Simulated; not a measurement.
Polarisability of neutral americium, [Rn] 5f7 7s2, at imaginary frequency. All-electron calculation, non-relativistic Kohn-Sham, LDA (Slater exchange, Perdew-Wang correlation), spin-polarised, spherical densities, point nucleus; open shells are filled with parallel spins first (spin-orbit coupling, left out, can overturn this in heavy ions); relativity is left out, which matters for an element this heavy. Program: a radial shooting solver on a logarithmic mesh with Libxc functionals. Response by self-consistent Sternheimer equations with the Hartree and adiabatic LDA kernel.

w (hartree)  alpha1(iw) (bohr^3)
0.00266                    244.5
0.0143                     239.2
0.0360                     213.6
0.0697                     159.8
0.118                      99.94
0.186                      57.50
0.280                      33.43
0.413                      20.49
0.605                      13.14
0.892                      8.461
1.35                       5.196
2.12                       2.909
3.59                       1.407
6.94                      0.5219
17.5                      0.1164

Static values: alpha1 = 244.7 bohr^3 (36.26 angstrom^3; uncoupled 481.2). The dipole shielding factor is 0.999, as the force sum rule N/Z = 1.000 demands. Recommended static value: 131 bohr^3 (Schwerdtfeger and Nagle, 2023 table).

Time and hardware: the calculation behind this took 4.8 s of wall time on one thread (processor not recorded).
